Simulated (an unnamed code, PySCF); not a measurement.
Singlet and triplet states: GeXY, Y = H. Gas-phase values, no solvent. Strings in code marks are SMILES.

Quantity: adiabatic spin-state energy, in kcal/mol. Each state is at its own geometry. In `O=[CH][GeH]` the singlet has its oxygen bent side-on towards Ge, while the triplet is open. Only in that row does level 1 lie far above all three functionals; it rests on a minimal (2e,2o) active space, so treat that value with caution.

Level 1: frozen-core fic-MRCISD+Q@CASSCF(2e,2o)/cc-pVTZ // PBE0-D3(BJ)/def2-TZVP (unnamed code)
Level 2: LDA/cc-pVTZ // PBE0-D3(BJ)/def2-TZVP (unnamed code)
Level 3: PBE-D3(BJ)/def2-TZVP // PBE0-D3(BJ)/def2-TZVP (PySCF)
Level 4: PBE0/cc-pVTZ // PBE0-D3(BJ)/def2-TZVP (unnamed code)

```tsv
species	level 1	level 2	level 3	level 4
`[Cl][GeH]`: multiplicity 3 minus multiplicity 1	38.1	40.7	38.7	36.6
`O=[CH][GeH]`: multiplicity 3 minus multiplicity 1	24.5	17.9	15.1	16.6
`[GeH2]`: multiplicity 3 minus multiplicity 1	22.5	25.0	23.6	21.1
`[F][GeH]`: multiplicity 3 minus multiplicity 1	42.9	45.2	43.1	40.9
`N#[C][GeH]`: multiplicity 3 minus multiplicity 1	30.2	31.1	29.9	27.8
```
